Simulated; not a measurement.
Coulomb parameter of the 5d shell of the platinum ion Pt2+ in the model configuration [Xe] 4f14 5d7 6s1, as a second difference U = [E(n + 0.5) + E(n - 0.5) - 2 E(n)] / (0.5)^2 with all orbitals relaxed. "Bare": the charge of the atom changes with n. "Screened": the 6s shell takes up the change at fixed total charge, which measures U(5d,5d) + U(6s,6s) - 2 U(5d,6s). Calculated with a radial shooting solver on a logarithmic mesh with Libxc functionals: Dirac Kohn-Sham, PBEsol, spin-unpolarised, spherical densities, finite nucleus; open shells are shared between the two j in proportion to 2j + 1; Fermi nuclear charge, rms radius 5.427 fm. Estimate both.

Answer. U(bare) = 12.574 eV, U(screened by 6s) = 1.243 eV.

Timing: 5 timed runs behind this took 0.12 to 0.13 s of wall time each (median 0.13 s), on one thread (processor not recorded).
